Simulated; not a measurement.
Reactions of ClF₂H₄NSi₂ (`F[SiH](F)N[SiH2]Cl`).

Calculated with an electronic-structure code (gas phase, PBE0-D4/def2-TZVP geometries, no zero-point term in ΔE). CCSD(T)/CBS adds triple-zeta CCSD(T) − MP2 to the extrapolated MP2 energy (def2 sets, frozen cores). This one scheme is used for every species. DFT in def2-TZVPP. Open shells (•) are unrestricted, without spin–orbit coupling. For Ge, Se outer-core shells are correlated without core-valence functions, which leaves a few kJ/mol of doubt a bond. Scalar relativity is left out up to krypton. One conformer a species, not always the lowest.

| reaction | CCSD(T)/CBS(def2) (kcal/mol) |
| --- | --- |
| `F[SiH](F)N[SiH2]Cl` + H₂ → `F[SiH2]N[SiH2]Cl` + H–F | 32.2 |
| `F[SiH](F)N[SiH2]Cl` + `C=C` → `C=C[SiH](F)N[SiH2]Cl` + H–F | 33.8 |
| `F[SiH](F)N[SiH2]Cl` → `[NH][SiH2]Cl`• + `F[SiH]F`• | 129.3 |
| `F[SiH](F)N[SiH2]Cl` + H–F → `F[SiH2]N[SiH](F)F` + HCl | ? |
| `F[SiH](F)N[SiH2]Cl` + `O[SiH2][CH2][GeH3]` → `O[SiH2]C[SiH2]Cl` + `F[SiH](F)[NH][GeH3]` | 9.2 |
| `F[SiH](F)N[SiH2]Cl` + `O[SiH2][SiH3]` → `O[SiH2][SiH](F)F` + `[SiH3]N[SiH2]Cl` | 10.3 |
| `F[SiH](F)N[SiH2]Cl` + `B[SeH]` → `B[Se][SiH2]Cl` + `N[SiH](F)F` | 1.8 |
| `F[SiH](F)N[SiH2]Cl` + `F[SiH](F)S` → `F[SiH](F)S[SiH2]Cl` + `N[SiH](F)F` | ? |
| `F[SiH](F)N[SiH2]Cl` + `[SiH3]N[SiH2]Cl` → `[SiH3]N([SiH2]Cl)[SiH2]Cl` + `N[SiH](F)F` | ? |
| `F[SiH](F)N[SiH2]Cl` + `Cl[SiH]1CO[SiH2]1` → `F[SiH](F)N[SiH](Cl)Cl` + `C1O[SiH2][SiH2]1` | -1.7 |

Task: Fill in the missing values. (An estimate is asked.)

Result: Computed: `F[SiH](F)N[SiH2]Cl` + H–F → `F[SiH2]N[SiH](F)F` + HCl: -10.6 kcal/mol; `F[SiH](F)N[SiH2]Cl` + `F[SiH](F)S` → `F[SiH](F)S[SiH2]Cl` + `N[SiH](F)F`: +0.2 kcal/mol; `F[SiH](F)N[SiH2]Cl` + `[SiH3]N[SiH2]Cl` → `[SiH3]N([SiH2]Cl)[SiH2]Cl` + `N[SiH](F)F`: +0.7 kcal/mol.

Largest T1 diagnostic: 0.014, for `F[SiH]F`•.

Wall-clock times of runs on species here (2 to 14 atoms): PBE0-D4/def2-TZVPP single point (25 runs), 0.05 to 7 s each on 2 to 4 threads, plus one NVIDIA H100 GPU for 3 of the runs; PBE0-D4/def2-TZVP vibrational analysis (15 runs), 0.15 s to 3.1 min each on 2 to 4 threads. They ran on various AMD EPYC, Arm Neoverse and Intel Xeon processors (where recorded). Some hosts and some GPUs were shared, and the program was a development build.
